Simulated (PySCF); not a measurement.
# Broadened absorption spectrum of C2H7BN2

Compound: C2H7BN2.
InChI=1S/C2H7BN2/c1-3(5)2-4/h3H,1,5H3/t3-/m1/s1

Method used: PySCF, TDDFT PBE0/def2-SVPD, vertical, gas phase, core orbitals frozen in the response. Isolated species at its PBE0-D3(BJ)/def2-SVP geometry, gas phase.

Computed states:

| state | E (eV) | f |
| --- | --- | --- |
| S1 | 6.31 | 0.0054 |
| S2 | 6.99 | 0.033 |
| S3 | 7.32 | 0.0084 |
| S4 | 7.50 | 0.0046 |
| S5 | 7.77 | 0.015 |
| S6 | 7.84 | 0.017 |
| S7 | 7.95 | 0.019 |
| S8 | 8.17 | 0.025 |
| S9 | 8.20 | 0.048 |
| S10 | 8.29 | 0.031 |

Each state is given a Gaussian of 0.25 eV full width at half maximum, with ε(max) = 2.175×10⁸ f / Δν̃ (Δν̃ the width in cm⁻¹). The width is an assumption, not a result. The curve ends short of the highest state used, and states not computed would add to its high-energy end.

Question: What does the envelope look like, and where are its maxima?

Answer: 
```tsv
E (eV)	ε (L mol⁻¹ cm⁻¹)
5.94	1
5.99	6
6.04	23
6.09	67
6.14	159
6.19	304
6.24	464
6.29	568
6.34	556
6.39	436
6.44	274
6.49	138
6.54	56
6.59	21
6.64	23
6.69	75
6.74	247
6.79	657
6.84	1401
6.89	2393
6.94	3275
6.99	3596
7.04	3177
7.09	2299
7.14	1456
7.19	985
7.24	899
7.29	998
7.34	1077
7.39	1048
7.44	940
7.49	823
7.54	774
7.59	907
7.64	1347
7.69	2117
```

Maxima: 196 nm (6.31 eV), ε about 580, made up of S1 (100%); 177 nm (6.99 eV), ε about 3600, made up of S2 (100%); 169 nm (7.35 eV), ε about 1100, made up of S3 (81%) and S4 (18%) (ε in L mol⁻¹ cm⁻¹; maxima over ε = 5, shares over 10%). At its high-energy end, 7.69 eV, the curve is still rising (ε about 2100, from S5 and S6).

Question: On this curve, what absorbance would a 10⁻³ mol/L sample give at 193 nm over a 1 cm path?

Answer: 193 nm is 6.424 eV, where ε is about 330 L mol⁻¹ cm⁻¹, so A = ε c l ≈ 0.33 (Beer–Lambert, with the gas-phase spectrum and the assumed width).

Question: Coming from long wavelengths, where does ε first pass 100 L mol⁻¹ cm⁻¹?

Answer: At about 203 nm (6.11 eV), 0.20 eV below S1.

Question: What would ε be at 6.99 eV, the highest of these maxima, with half the width (0.125 eV)?

Answer: About 7160 L mol⁻¹ cm⁻¹ against 3600, a factor of about 1.99; a lone state at its own centre would give exactly 2.

All these states lie below the vertical ionisation energy of 10.24 eV (ΔSCF).

Timing: the TDDFT PBE0/def2-SVPD run behind this (12 atoms in its input) needed 63 s of wall time on one thread (processor not recorded).
